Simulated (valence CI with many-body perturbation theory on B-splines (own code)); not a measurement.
## Mt XCVI: E2, M1 decay

Calculated by valence CI with perturbative core correlation (CI+MBPT): four valence electrons over a frozen Dirac-Fock core [Ne], radial functions for each j: 11 s, 11 p, 9 d, 7 f, 5 g, 2 h, 1 i, with the one-electron correlation potential Σ1 (screened to all orders), the two-electron term Σ2, the three-electron term Σ3, Breit, model QED; selected single and double excitations, second order for the rest (own B-spline code, finite nucleus).

The last digits are not significant, and no measured levels were compared; by estimate large intervals hold to a few tenths of a per cent, small ones and those within an open d or f shell to about a per cent.

Lines 1 to 29 of 29 in falling wavelength, among levels below 480.72 Ry, chosen from the decays that carry over 1 % of a level's rate. Wavelengths and rates use the calculated energies. Electric multipoles are in the length gauge, E1 and E2 with the static RPA response of the core. Weak lines are less certain than strong ones. Lines between different terms over intervals too small for the method are left out, as are lines whose strength nearly cancels. The highest levels of a list are the least certain.

Levels are named by their leading jj configuration (3d3/2^4 stands for four electrons in 3d with j = 3/2), which in mixed levels can hold well under half, so a name can repeat and another be missing. Letters in brackets count levels of one name in rising energy.

| λ vac (Å) | Upper | Lower | Type | A (s⁻¹) | Branch % |
| --- | --- | --- | --- | --- | --- |
| 4.985 | (3s 3p1/2 3p3/2 3d5/2) J=4 [a] | (3s 3p1/2^2 3d5/2) J=3 | M1 | 7.12e+10 | 10.9 |
| 4.933 | (3s 3p1/2 3p3/2 3d3/2) J=3 [a] | (3s 3p1/2^2 3d3/2) J=2 | M1 | 3.76e+10 | 1.0 |
| 4.932 | (3s 3p1/2 3p3/2 3d3/2) J=0 | (3s 3p1/2^2 3d3/2) J=1 | M1 | 7.35e+10 | 9.2 |
| 4.926 | (3s 3p1/2 3p3/2 3d3/2) J=1 [a] | (3s 3p1/2^2 3d3/2) J=1 | M1 | 6.90e+10 | 2.2 |
| 4.913 | (3s 3p1/2 3p3/2 3d5/2) J=5 | (3s 3p1/2^2 3d5/2) J=3 | E2 | 1.03e+10 | 16.3 |
| 4.893 | (3s 3p1/2 3p3/2 3d5/2) J=1 [a] | (3s 3p1/2^2 3d5/2) J=2 | M1 | 6.56e+10 | 1.3 |
| 4.888 | (3s 3p1/2 3p3/2 3d5/2) J=3 [a] | (3s 3p1/2^2 3d5/2) J=3 | M1 | 4.74e+10 | 1.1 |
| 4.880 | (3s^2 3p3/2 3d5/2) J=4 | (3s^2 3p1/2 3d5/2) J=3 | M1 | 6.75e+10 | 46.8 |
| 4.880 | (3s^2 3p3/2 3d5/2) J=4 | (3s^2 3p1/2 3d5/2) J=3 | E2 | 4.36e+09 | 3.0 |
| 4.878 | (3s 3p1/2 3p3/2 3d3/2) J=4 | (3s 3p1/2^2 3d3/2) J=2 | E2 | 1.14e+10 | 4.0 |
| 4.871 | (3s^2 3p3/2 3d5/2) J=4 | (3s^2 3p1/2 3d5/2) J=2 | E2 | 8.15e+09 | 5.6 |
| 4.857 | (3s^2 3p1/2 3p3/2) J=1 | (3s^2 3p1/2^2) J=0 | M1 | 8.89e+10 | 100.0 |
| 4.837 | (3s^2 3p3/2 3d5/2) J=2 | (3s^2 3p1/2 3d5/2) J=2 | M1 | 5.25e+10 | 2.4 |
| 4.833 | (3s^2 3p1/2 3p3/2) J=2 | (3s^2 3p1/2^2) J=0 | E2 | 1.07e+10 | 100.0 |
| 4.825 | (3s^2 3p3/2^2) J=2 | (3s^2 3p1/2 3p3/2) J=2 | M1 | 6.76e+10 | 18.8 |
| 4.825 | (3s^2 3p3/2^2) J=2 | (3s^2 3p1/2 3p3/2) J=2 | E2 | 1.89e+10 | 5.2 |
| 4.801 | (3s^2 3p3/2^2) J=2 | (3s^2 3p1/2 3p3/2) J=1 | M1 | 6.76e+10 | 18.8 |
| 4.801 | (3s^2 3p3/2^2) J=2 | (3s^2 3p1/2 3p3/2) J=1 | E2 | 8.17e+09 | 2.3 |
| 4.763 | (3s^2 3p3/2^2) J=0 | (3s^2 3p1/2 3p3/2) J=2 | E2 | 2.83e+10 | 9.6 |
| 4.746 | (3s^2 3p3/2 3d5/2) J=1 | (3s^2 3p1/2 3d5/2) J=2 | M1 | 6.86e+10 | 1.9 |
| 4.740 | (3s^2 3p3/2^2) J=0 | (3s^2 3p1/2 3p3/2) J=1 | M1 | 1.39e+11 | 47.5 |
| 3.833 | (3s 3p1/2 3p3/2 3d3/2) J=4 | (3s^2 3p1/2 3p3/2) J=2 | E2 | 2.42e+10 | 8.5 |
| 3.816 | (3s 3p1/2 3d3/2^2) J=3 | (3s^2 3p1/2 3d3/2) J=2 | E2 | 3.95e+10 | 3.2 |
| 3.805 | (3s 3p1/2^2 3d3/2) J=2 | (3s^2 3p1/2^2) J=0 | E2 | 3.03e+10 | 17.6 |
| 3.795 | (3p1/2^2 3d3/2^2) J=2 | (3s 3p1/2^2 3d3/2) J=2 | E2 | 5.84e+10 | 8.8 |
| 3.780 | (3p1/2^2 3d3/2^2) J=2 | (3s 3p1/2^2 3d3/2) J=1 | E2 | 2.67e+10 | 4.0 |
| 3.298 | (3s 3p1/2 3p3/2 3d5/2) J=1 [a] | (3s^2 3p1/2 3p3/2) J=1 | E2 | 8.19e+10 | 1.7 |
| 3.282 | (3s 3p1/2^2 3d5/2) J=2 | (3s^2 3p1/2^2) J=0 | E2 | 1.08e+11 | 4.0 |
| 3.266 | (3s 3p1/2 3p3/2 3d5/2) J=0 | (3s^2 3p1/2 3p3/2) J=2 | E2 | 1.06e+11 | 1.2 |

Timing: the run behind this took 3.5 min of wall time on one thread of Arm Neoverse V1. The host was shared with other jobs.
